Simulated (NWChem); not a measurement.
```
            SMILES  formula       geometry optimised at
-  ---------------  -------  --------------------------
A           N(C)BF   CH5BFN  B3LYP/6-31G* (spherical d)
B              FBC    CH4BF               PBE0/def2-SVP
C  [OH2]->[Au][Cl]  AuH2OCl               PBE0/def2-SVP
D              FBS    BH2SF         PBE-D3(BJ)/def2-SVP
```

Q: Rank by dipole moment, lowest first, as NWChem gives it at B3LYP/def2-SVP; def2 core potentials past Kr. Flexible species stand in one conformer each, which need not be the lowest.

A: B (1.23 D), D (1.60 D), A (2.54 D), C (7.42 D)
